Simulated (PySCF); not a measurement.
PySCF input:

```python
from pyscf import gto, scf, dft

mol = gto.M(
    atom='''
    P     0.05723658    0.01068448   -0.39752192
    O    -0.14842036   -0.02770597    1.03081540
    H     1.29230879    0.38539804   -0.96991434
    H    -0.96349456   -0.32401754   -1.31378017
    ''',
    basis='def2-tzvpd',
    charge=1,
    spin=0,
    verbose=4,
)

mf = dft.RKS(mol, xc='tpssh').density_fit(auxbasis='def2-universal-jkfit')
mf.grids.level = 3
mf.conv_tol = 1e-9
mf.max_cycle = 100
mf.max_memory = 1500
mf.kernel()
if not mf.converged:
    mf = mf.newton()
    mf.kernel(mf.make_rdm1())
mf.analyze()
```

Question: Which total energy does the run end on?

Answer: -417.47649 Eh (TPSSh/def2-TZVPD).

It need not be the lowest isomer of its formula.
